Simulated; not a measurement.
Reactions of C₂H₈BClSi (`BC[SiH](C)Cl`).

Isolated molecules relaxed with PBE0-D4/def2-TZVP; ΔE leaves out vibrations. CBS: MP2 limit from def2 TZ/QZ plus the TZ coupled-cluster correction, frozen cores. This one scheme is used for every species, atoms too. Functionals use def2-TZVPP. No spin–orbit coupling; open shells (•) take unrestricted orbitals. Spin–orbit coupling would lower the free atoms: a little for B, C, Cl, Si. def2 core potentials past Kr. For Ge, Sn outer-core shells are correlated without core-valence functions, so the limit isn't a true one: a few kJ/mol of doubt a bond, and 10 to 20 or more in all where bonds break to atoms. Scalar relativity is left out up to krypton. One conformer a species, not always the lowest.

```json
{"reaction": "`BC[SiH](C)Cl` + `[NH2][AlH][SiH2]S` → `BC[SiH](N)Cl` + `[CH3][AlH][SiH2]S`", "CCSD(T)/CBS(def2) (kJ/mol)": "?"}
{"reaction": "`BC[SiH](C)Cl` → `BCC[SiH2]Cl`", "CCSD(T)/CBS(def2) (kJ/mol)": "80"}
{"reaction": "`BC[SiH](C)Cl` → `BC[SiH2]Cl` + `[CH2]` (triplet)", "CCSD(T)/CBS(def2) (kJ/mol)": "488"}
{"reaction": "`BC[SiH](C)Cl` + H–F → `BC[SiH](C)F` + HCl", "CCSD(T)/CBS(def2) (kJ/mol)": "-35"}
{"reaction": "`BC[SiH](C)Cl` + H–F → `BC[SiH](F)Cl` + CH₄", "CCSD(T)/CBS(def2) (kJ/mol)": "-140"}
{"reaction": "`BC[SiH](C)Cl` + `C[SiH](F)[SiH2]O` → `C[SiH](Cl)[SiH2]O` + `BC[SiH](C)F`", "CCSD(T)/CBS(def2) (kJ/mol)": "?"}
{"reaction": "`BC[SiH](C)Cl` → `CB(C)[SiH2]Cl`", "CCSD(T)/CBS(def2) (kJ/mol)": "?"}
{"reaction": "`BC[SiH](C)Cl` + `[OH][SnH]([OH])[OH]` → `C[O][SnH]([OH])[OH]` + `BC[SiH2]Cl`", "CCSD(T)/CBS(def2) (kJ/mol)": "113"}
{"reaction": "`BC[SiH](C)Cl` + `C=[N][GeH2][CH3]` → `C=N[SiH](C)Cl` + `B[CH2][GeH2][CH3]`", "CCSD(T)/CBS(def2) (kJ/mol)": "-39"}
{"reaction": "`BC[SiH](C)Cl` → B• + 2 C• + Cl• + 8 H• + Si•", "CCSD(T)/CBS(def2) (kJ/mol)": "4707"}
```

Task: Fill in the missing values. (Best estimate.)

Result: Computed: `BC[SiH](C)Cl` + `[NH2][AlH][SiH2]S` → `BC[SiH](N)Cl` + `[CH3][AlH][SiH2]S`: +44.7 kJ/mol; `BC[SiH](C)Cl` + `C[SiH](F)[SiH2]O` → `C[SiH](Cl)[SiH2]O` + `BC[SiH](C)F`: -11.3 kJ/mol; `BC[SiH](C)Cl` → `CB(C)[SiH2]Cl`: +33.9 kJ/mol.

Largest T1 diagnostic: 0.014, for `[OH][SnH]([OH])[OH]`.

Wall times of runs on species here (2 to 13 atoms): PBE0-D4/def2-TZVPP single point (20 runs), 0.15 to 9.1 s each; PBE0-D4/def2-TZVP relaxation (20 runs), 0.65 to 85 s each; PBE0-D4/def2-TZVP vibrational analysis (11 runs), 1.2 s to 11 min each; CCSD(T)/def2-TZVPP single point (20 runs), 0.25 s to 7.3 min each. They ran on 2 to 4 threads of various AMD EPYC, Arm Neoverse and Intel Xeon processors (where recorded). Some hosts were shared, so the times are rough. The program was a development build.
